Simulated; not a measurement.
Bk95+, 2 electrons, occupied as [He]. All-electron calculation, scalar-relativistic Kohn-Sham, LB94 model potential, spin-polarised, spherical densities, finite nucleus; Fermi nuclear charge, rms radius 5.82 fm (estimated from 0.836 A^(1/3) + 0.57 fm). Program: a radial shooting solver on a logarithmic mesh with Libxc functionals.

Radial electron density D(r) = 4 pi r^2 rho(r):

r (bohr)   D(r) (e/bohr)
0.0006843          15.14
0.0008225          19.19
0.0009887          24.17
0.001188           30.23
0.001429           37.50
0.001717           46.07
0.002064           55.94
0.002481           67.02
0.003006           79.50
0.003613           91.77
0.004343           103.5
0.005221           113.3
0.006275           120.0
0.007543           121.9
0.009067           117.9
0.0109             107.5
0.0131             91.23
0.01587            70.16
0.01908            49.07
0.02293            30.30
0.02757            16.10
0.03314            7.146
0.03983            2.554
0.04788           0.7033
0.05755           0.1416
0.06917          0.01958
0.08382         0.001532

D(r) has 1 maximum, at r = 0.00736 bohr.

The run behind this took 0.06 s of wall time on one thread (processor not recorded).
